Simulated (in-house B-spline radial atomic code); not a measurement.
Ionisation energies with and without relativity, with size and susceptibility from the Dirac run. Dirac energy differences include first-order Breit, QED and recoil terms. NIST's values go from ground level to ground level; the uncertainty of those that are theory runs from under 0.1 % in few-electron ions to several per cent in heavy many-electron ones. Computed with a radial B-spline atomic code at the basis-set limit: non-relativistic Hartree-Fock and Dirac-Hartree-Fock, averages of the configuration (point nuclei without relativity, finite nuclei with it).

Some pairs differ by more than the removed electron.

| ion | configuration | configuration after | ionisation non-relativistic (eV) | ionisation Dirac Breit and QED (eV) | tabulated value (eV) | tabulated kind | radius at density 0.001 (bohr) | diamagnetic susceptibility (10⁻⁶ cm³/mol) |
| --- | --- | --- | --- | --- | --- | --- | --- | --- |
| Pa+ | [Rn] 5f2 7s2 | [Rn] 5f2 6d1 | 7.326 | 11.390 | 11.9 | semi-empirical | 5.135 | -69.835 |
| U+ | [Rn] 5f3 7s2 | [Rn] 5f4 | - | 12.580 | 11.6 | measured | 5.086 | -68.635 |
| Np+ | [Rn] 5f4 6d1 7s1 | [Rn] 5f5 | 4.642 | 11.187 | 11.5 | semi-empirical | 4.81 | -63.506 |
| Pu+ | [Rn] 5f6 7s1 | [Rn] 5f6 | 9.214 | 10.652 | 11.5 | semi-empirical | 4.626 | -59.653 |
| Am+ | [Rn] 5f7 7s1 | [Rn] 5f7 | 9.299 | 10.800 | 11.7 | semi-empirical | 4.586 | -58.606 |
| Cm+ | [Rn] 5f7 7s2 | [Rn] 5f8 | - | 10.530 | 12.4 | semi-empirical | 4.918 | -63.96 |
| Bk+ | [Rn] 5f9 7s1 | [Rn] 5f9 | 9.459 | 11.091 | 11.9 | semi-empirical | 4.514 | -56.6 |
| Cf+ | [Rn] 5f10 7s1 | [Rn] 5f10 | 9.535 | 11.237 | 12 | semi-empirical | 4.481 | -55.64 |
| Es+ | [Rn] 5f11 7s1 | [Rn] 5f11 | 9.609 | 11.383 | 12.2 | semi-empirical | 4.45 | -54.707 |
| Fm+ | [Rn] 5f12 7s1 | [Rn] 5f12 | 9.681 | 11.531 | 12.4 | semi-empirical | 4.42 | -53.799 |
| Md+ | [Rn] 5f13 7s1 | [Rn] 5f13 | 9.751 | 11.679 | 12.4 | semi-empirical | 4.39 | -52.916 |
| No+ | [Rn] 5f14 7s1 | [Rn] 5f14 | 9.819 | 11.830 | 12.93 | tabulated theory | 4.362 | -52.055 |
| Lr+ | [Rn] 5f14 7s2 | [Rn] 5f14 7s1 | 10.963 | 13.086 | 14.54 | tabulated theory | 4.672 | -56.736 |
| Rf+ | [Rn] 5f14 6d1 7s2 | [Rn] 5f14 7s2 | 16.216 | 12.842 | 14.35 | tabulated theory | 4.643 | -57.615 |
| Db+ | [Rn] 5f14 6d2 7s2 | [Rn] 5f14 6d2 7s1 | 11.854 | 14.964 | 14 | tabulated theory | 4.579 | -57.892 |
| Sg+ | [Rn] 5f14 6d3 7s2 | [Rn] 5f14 6d3 7s1 | 12.238 | 15.838 | 17.1 | semi-empirical | 4.503 | -57.842 |

Cost: 62 timed runs behind this needed 0.11 to 3.6 s of wall time each (median 1.8 s), on one thread (processor not recorded).
